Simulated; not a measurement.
Reactions of `BOB`.

Calculated with an electronic-structure code (gas phase, PBE0-D4/def2-TZVP geometries, no zero-point term in ΔE). CCSD(T)/CBS is the MP2 limit (def2-TZVPP, def2-QZVPP) plus CCSD(T) − MP2 in def2-TZVPP, frozen cores. This one scheme is used for every species. Double bonds are as drawn, so ΔE can hold a change between cis and trans. DFT in def2-TZVPP. B3LYP here is the variant with VWN-RPA as its local correlation; programs differ in this. def2 core potentials past Kr. For Ge, I, Se outer-core shells are correlated without core-valence functions, which leaves a few kJ/mol of doubt a bond. Scalar relativity is left out up to krypton. Each species was taken in one conformer, which may not be the lowest. Close contacts that the SMILES don't draw, and that count in the energies: S···B 2.10 Å in `BC([SiH3])=S`.

```
                                                     reaction  B3LYP-D4 (kJ/mol)  r2SCAN-D4 (kJ/mol)  ωB97M-V (kJ/mol)
                          `BOB` + `CB(N)N` → `BNB(C)N` + `BO`                -25                 -29               -26
                            `BOB` + `CCNC` → `BN(C)CC` + `BO`                -48                 -52               -48
                      `BOB` + `N[SiH2]F` → `BN[SiH2]F` + `BO`                -24                 -27               -24
             `BOB` + `Cl[SiH2][SeH]` → `B[Se][SiH2]Cl` + `BO`                 20                  12                20
                  `BOB` + `O[SiH](O)F` → `BO[SiH](O)F` + `BO`                -24                 -25               -23
                      `BOB` + `B/C=C/CO` → `B/C=C/B` + `BOCO`                123                 123               126
                      `BOB` + `CCC(O)=S` → `BCC(O)=S` + `BOC`                146                 143               149
                                `BOB` + `OCO` → `BOCO` + `BO`                -34                 -35               -33
                                     `BOB` + HI → `BI` + `BO`                 40                  31                39
`BOB` + `[SiH3][C](=S)[GeH3]` → `BC([SiH3])=S` + `B[O][GeH3]`                 28                  10                25
```

(1) Give the CCSD(T)/CBS values in the same order. (An estimate is asked.)

Largest T1 diagnostic: 0.020, for `BC([SiH3])=S`.

## Answers

(1) Computed: -24, -48, -23, 15, -21, 127, 154, -30, 33, 33 kJ/mol.

Wall times of runs on species here (2 to 15 atoms): PBE0-D4/def2-TZVPP single point (24 runs), 0.35 to 10 s each on 2 to 4 threads; r2SCAN-D4/def2-TZVPP single point (24 runs), 0.8 to 12 s each on 2 to 4 threads; wB97M-V/def2-TZVPP single point (24 runs), 1.2 to 30 s each on 2 to 4 threads; CCSD(T)/def2-QZVPP single point (6 runs), 2.6 to 71 s each on 2 to 4 threads, plus one NVIDIA H100 GPU for 2 of the runs; PBE0-D4/def2-TZVP relaxation (24 runs), 2 s to 2.6 min each on 2 to 4 threads; PBE0-D4/def2-TZVP vibrational analysis (19 runs), 3.6 s to 17 min each on 2 to 4 threads. They ran on various AMD EPYC, Arm Neoverse and Intel Xeon processors (where recorded). Some hosts and some GPUs were shared with other jobs. The program was a development build.
